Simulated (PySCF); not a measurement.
Spinor energies of Mt⁹⁷⁺ (meitnerium, charge +97)

Start: [Ne] 3s2. Calculated with PySCF 2.14 in an even-tempered Gaussian basis (17 s from 48 bohr⁻², ratio 2.4; 15 p from 63 bohr⁻², ratio 2.4; 4 d from 200 bohr⁻², ratio 2.6; 4 f from 300 bohr⁻², ratio 2.6): generalised Hartree-Fock with the X2C-1e Hamiltonian and a Gaussian nucleus; one run each with spin-orbit coupling (SO) switched off, then screened by Boettger's factors.

```csv
spinor shell,electrons,"ε, spin-free (eV)","ε, screened SO (eV)",weight of nominal j (screened SO),"rms radius, screened SO (bohr)"
1s1/2,2,-189809.8,-189621.6,1.000,0.0114
2s1/2,2,-46608.9,-46560.2,1.000,0.0461
2p1/2,2,-38299.3,-45624.5,1.000,0.0378
2p3/2,4,-38299.3,-36138.2,1.000,0.0494
3s1/2,2,-18708.1,-18699.1,1.000,0.113
```

```tsv
quantity	spin-free	screened SO
E (hartree)	-28604.03334	-28831.02154
M_J	0	0
⟨J²⟩	0.000	0.000
⟨L²⟩	0.000	0.235
⟨S²⟩	0.000	0.235
```

Breit and QED terms are absent; they matter most for the inner s and p1/2 levels.

Densities and radii are taken from the X2C orbitals without a picture-change correction, which distorts them close to the nucleus.

Without spin-orbit coupling the j labels of p, d and f shells carry no meaning; the spin-free column gives the mean over the occupied spinors of each nl shell.
